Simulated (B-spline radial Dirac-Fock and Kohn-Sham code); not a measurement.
# X-ray scattering factor of Ra³⁺

System: radium as Ra³⁺, [Xe] 4f14 5d10 6s2 6p5.

The computed values come from a radial finite-basis atomic code: Dirac-Fock orbitals of the configuration average with a finite nucleus. f₀ is the Fourier transform of the spherical electron density, S the Waller-Hartree incoherent function, and s = sin θ/λ.

| s (Å⁻¹) | f₀ | S |
| --- | --- | --- |
| 0 | 85.000 | 0.000 |
| 0.05 | 84.072 | 0.936 |
| 0.06 | 83.676 | 1.320 |
| 0.08 | 82.700 | 2.233 |
| 0.1 | 81.510 | 3.285 |
| 0.13 | 79.410 | 5.009 |
| 0.17 | 76.239 | 7.385 |
| 0.21 | 72.907 | 9.722 |
| 0.27 | 68.034 | 13.043 |
| 0.34 | 62.866 | 16.512 |
| 0.43 | 57.059 | 20.364 |
| 0.55 | 50.407 | 25.021 |
| 0.7 | 43.491 | 30.419 |
| 0.89 | 36.645 | 36.355 |
| 1.12 | 30.301 | 41.983 |
| 1.43 | 23.766 | 47.721 |
| 1.81 | 18.379 | 53.504 |
| 2.29 | 14.726 | 59.599 |
| 2.91 | 11.999 | 65.476 |
| 3.69 | 9.058 | 70.204 |
| 4.68 | 6.406 | 74.013 |
| 5.94 | 4.882 | 77.184 |
| 7.53 | 3.921 | 79.700 |

f₀ starts at the number of electrons, 85, and has fallen to half at s ≈ 0.73 Å⁻¹. The sum of ⟨r²⟩ over the electrons is 51.45 bohr².
